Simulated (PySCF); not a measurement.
C4H10O (SMILES CCCCO), singlet, geometry from GFN2-xTB; CCSD/STO-3G (PySCF).

This input is right and runs as meant.

The PySCF input:
```python
from pyscf import gto, scf, cc

mol = gto.M(
    atom='''
C    -2.509527   -0.112710    0.133814
C    -1.182413   -0.055656   -0.612560
C     0.000062    0.001321    0.349161
C     1.334924    0.058770   -0.385253
O     2.370656    0.109114    0.573171
H    -2.551461   -0.994627    0.768849
H    -3.340932   -0.152860   -0.566055
H    -2.630918    0.766607    0.762201
H    -1.166251    0.825204   -1.258767
H    -1.086781   -0.936324   -1.252118
H    -0.078887    0.881797    0.988774
H     0.000498   -0.877845    0.995415
H     1.365873    0.949229   -1.031033
H     1.446147   -0.830124   -1.024318
H     3.219183    0.145687    0.120714
''',
    basis='sto-3g',
    charge=0,
    spin=0,
    verbose=4,
)

mf = scf.RHF(mol)
mf.kernel()

mycc = cc.CCSD(mf)
mycc.kernel()
print('E(CCSD) = %.10f' % mycc.e_tot)
```

It converges to -229.60826 Eh.

Edit:
```diff
 mf = scf.RHF(mol)
-mf.kernel()
```

### Question
What happens when this is run?

### Answer
The input no longer calls the SCF ahead of the correlated step. PySCF 2.14.0 accepts it, still runs the SCF (converged in 8 cycles) and gives the same energy as the correct input, -229.60826 Eh, so here the slip does no harm.

Edit:
```diff
     atom='''
-C    -2.509527   -0.112710    0.133814
-C    -1.182413   -0.055656   -0.612560
-C     0.000062    0.001321    0.349161
-C     1.334924    0.058770   -0.385253
-O     2.370656    0.109114    0.573171
-H    -2.551461   -0.994627    0.768849
-H    -3.340932   -0.152860   -0.566055
-H    -2.630918    0.766607    0.762201
-H    -1.166251    0.825204   -1.258767
-H    -1.086781   -0.936324   -1.252118
-H    -0.078887    0.881797    0.988774
-H     0.000498   -0.877845    0.995415
-H     1.365873    0.949229   -1.031033
-H     1.446147   -0.830124   -1.024318
-H     3.219183    0.145687    0.120714
+C    -2.50952667   -0.11271046    0.13381353
+C    -1.18241311   -0.05565564   -0.61255972
+C     0.00006199    0.00132060    0.34916149
+C     1.33492427    0.05877013   -0.38525329
+O     2.37065623    0.10911372    0.57317068
+H    -2.55146089   -0.99462734    0.76884867
+H    -3.34093224   -0.15286017   -0.56605456
+H    -2.52773532    0.01918709    0.22807172
+H    -1.16625082    0.82520369   -1.25876653
+H    -1.08678075   -0.93632417   -1.25211817
+H    -0.07888728    0.88179725    0.98877387
+H     0.00049772   -0.87784502    0.99541510
+H     1.36587285    0.94922887   -1.03103334
+H     1.44614708   -0.83012390   -1.02431772
+H     3.21918334    0.14568675    0.12071370
 ''',
```

### Question
What happens when this is run?

### Answer
Atom 8 was placed far too close to atom 1. The run ends without an error, but with the wrong result: -219.47037 Eh against -229.60826 Eh for the correct input (10.14 Eh). Signs: nuclear repulsion 203.28 Eh in place of 185.58 Eh.

Edit:
```diff
 ''',
-    basis='sto-3g',
+    basis='st-3g',
     charge=0,
```

### Question
What happens when this is run?

### Answer
The basis name is misspelt as st-3g. The program stops before any SCF cycle: `pyscf.lib.exceptions.BasisNotFoundError: st-3g`.

Edit:
```diff
 mf = scf.RHF(mol)
+mf.max_cycle = 2
 mf.kernel()
```

### Question
What does the program do after this edit?

### Answer
The correlated step ran on an unconverged SCF. The SCF stops after 2 cycles with `SCF not converged.`, but the program carries on: CCSD converges on those orbitals and gives -229.60796 Eh against -229.60826 Eh for the correct input.
